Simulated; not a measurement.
Reactions of C3H9BO, SMILES `BCCOC`.

Program: an electronic-structure code. Geometries: PBE0-D4/def2-TZVP. ΔE: electronic, gas phase. CCSD(T)/CBS adds triple-zeta CCSD(T) − MP2 to the extrapolated MP2 energy (def2 sets, frozen cores). This one scheme is used for every species, atoms too. For atomizations the MP2-based limit and the directly extrapolated one differ by several kJ/mol either way, and by 10 to 25 for some Ge, Se and Sn compounds, so smaller differences from it don't rank the levels. DFT in def2-TZVPP. Open shells (•) are unrestricted, without spin–orbit coupling. Spin–orbit coupling would lower the free atoms: a little for B, C, O. Each species was taken in one conformer, which may not be the lowest.

```
                                              reaction  B2PLYP (kJ/mol)  r2SCAN-D4 (kJ/mol)  CCSD(T)/CBS(def2) (kJ/mol)
                       `BCCOC` → B• + 3 C• + 9 H• + O•             5254                5315                        5287
 `BCCOC` + `N[SiH2][SiH3]` → `BN[SiH2][SiH3]` + `CCOC`             -144                -140                        -140
                                   `BCCOC` → `BCC(C)O`              -48                 -50                         -56
                 `BCCOC` + `COCCO` → `COCCOCCOC` + BH₃              105                 107                         102
                         `BCCOC` + H₂S → `COCCS` + BH₃               56                  61                          54
   `BCCOC` + `CCNC(C)(C)C` → `BN(CC)C(C)(C)C` + `CCOC`             -151                -151                        -154
`BCCOC` + `[BH2][AlH][OH]` → `B[O][AlH][BH2]` + `CCOC`             -148                -143                        -140
           `BCCOC` + `C[SiH2]N` → `BCN[SiH2]C` + `COC`               49                  50                          52
```

Largest T1 diagnostic: 0.014, for B•.

Wall times of runs on species here (3 to 24 atoms): PBE0-D4/def2-TZVPP single point (17 runs), 0.25 to 7.5 s each on 2 to 5 threads, plus one NVIDIA H100 GPU for 3 of the runs; PBE0-D4/def2-TZVP vibrational analysis (10 runs), 2.9 s to 5.2 min each on 2 to 4 threads. They ran on various AMD EPYC, Arm Neoverse and Intel Xeon processors (where recorded). Some hosts and some GPUs were shared with other jobs. The program was a development build.
